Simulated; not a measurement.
Total energies of `[C@H]12[C@@H]3[C@@H]4[C@@H]5[C@H]1[Ni]234516[C@H]2[C@@H]1[C@H]26`.

```xyz
17

C    -0.694   -1.585   -0.632
C    -1.466   -1.036    0.426
C    -0.608   -0.823    1.533
C     0.698   -1.248    1.163
C     0.642   -1.721   -0.171
Ni    0.072    0.325   -0.117
C     0.921    1.585   -1.255
C    -0.369    2.016   -0.857
C     0.717    2.100    0.050
H    -1.060   -1.861   -1.609
H    -2.521   -0.810    0.389
H    -0.896   -0.414    2.490
H     1.576   -1.217    1.790
H     1.473   -2.108   -0.741
H     1.611    1.564   -2.080
H    -1.256    2.521   -1.197
H     1.158    2.712    0.817
```

Total charge 0; spin multiplicity 1. Correlated methods include outer-core shells of Ni, which these sets cover unevenly. Scalar relativity is left out up to krypton. Geometry: relaxed with PBE0-D4/def2-TZVP. Basis def2-TZVPP.

RPA on PBE orbitals: Hartree–Fock energy of these orbitals -1814.15607 Eh, correlation -3.23449 Eh (frozen core).

```tsv
functional	energy without D4 (Eh)	D4 term (kJ/mol)
LDA (SPW92)	-1812.59174	–
PBE	-1817.43109	-48.0
revPBE	-1817.88557	-142.4
BLYP	-1817.99764	-104.0
r2SCAN	-1817.87039	-12.5
B97M-V	-1817.75694	–
PBE0	-1817.41977	-40.9
B3LYP	-1818.07115	-76.8
r2SCANh	-1817.81948	-13.3
r2SCAN0	-1817.74621	-14.6
HSE06 (plane-wave form)	-1817.39719	-38.2
BHLYP	-1817.71033	-59.0
CAM-B3LYP	-1817.93150	-41.7
LC-ωPBE	-1817.62349	–
ωB97X-V	-1817.78787	–
ωB97M-V	-1817.81458	–
B2PLYP	-1817.63705	–
PBE-QIDH	-1817.29205	–
```

B3LYP takes the VWN-RPA correlation (the form of Gaussian; ORCA's B3LYP/G). HSE06 is the plane-wave form, built on full-range PBE exchange. The double hybrids freeze the cores in their second-order part.

LC-ωPBE has ω = 0.4 bohr⁻¹.

Wall-clock times of runs on this molecule (17 atoms): PBE0-D4/def2-TZVPP single point, 5.5 s; B97M-V/def2-TZVPP single point, 6 s; LC-wPBE/def2-TZVPP single point, 7 s; wB97X-V/def2-TZVPP single point, 8 s; wB97M-V/def2-TZVPP single point, 8.5 s; PBE0-D4/def2-TZVP relaxation, 22 s. They ran on one NVIDIA H100 GPU, with 4 threads of AMD EPYC 7R13. The hosts and some GPUs were shared with other jobs. The program was a development build.
